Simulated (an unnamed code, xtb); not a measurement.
One start, two levels: CH(SiH3)3, start shape: seesaw, trans H/Si.

```xyz
14

C      0.7232     0.0385     0.4632
H      1.0570     0.7461     1.2079
Si     0.1398    -1.1981    -0.8384
H     -0.0864    -0.4953    -2.1211
H      1.1713    -2.2430    -1.0244
H     -1.1233    -1.8267    -0.3915
Si     0.6236     1.4273    -0.8115
H      1.0286     2.7046    -0.1833
H      1.5292     1.1256    -1.9426
H     -0.7654     1.5420    -1.3097
Si    -0.7795    -0.3742     1.5288
H     -1.6038    -1.3961     0.8457
H     -0.3282    -0.8991     2.8369
H     -1.5860     0.8485     1.7402
```
Charge 0, spin multiplicity 1.

With GFN2-xTB (xtb) the first stationary point (minimum) lies 359.2 kJ/mol below the start; the intended bonds are there, in a shape that is tetrahedral; point group C3v.

### Question
What does B3LYP (VWN5)/def2-TZVP, restricted as run in the unnamed code give from the same start?

### Answer
The same connectivity: the first stationary point (minimum) lies 320.2 kJ/mol below the start; the intended bonds are there, in a shape that is tetrahedral; point group C3.
Distances (Å): C1–H2 1.098, C1–Si3 1.885, C1–Si7 1.885, C1–Si11 1.885, Si3–H4 1.483, Si3–H5 1.483, Si3–H6 1.484, Si7–H8 1.483, Si7–H9 1.485, Si7–H10 1.483, Si11–H12 1.483, Si11–H13 1.483, Si11–H14 1.485; angles (°): H2–C1–Si3 106.4, H2–C1–Si7 106.4, H2–C1–Si11 106.4, Si3–C1–Si7 112.3, Si3–C1–Si11 112.4, Si7–C1–Si11 112.3, C1–Si3–H4 110.0, C1–Si3–H5 110.4, C1–Si3–H6 111.0, H4–Si3–H5 108.6, H4–Si3–H6 108.3, H5–Si3–H6 108.5, C1–Si7–H8 110.4, C1–Si7–H9 111.0 (the first ones only).  Bonds are judged by distance (1.2 times the sum of covalent radii, 1.32 for bridging hydrogen, 1.5 where pieces are held stiffly; atoms across a flat four-ring of two O, N, S or halogen bridges, and doubly bridged s-block atoms, are not joined).
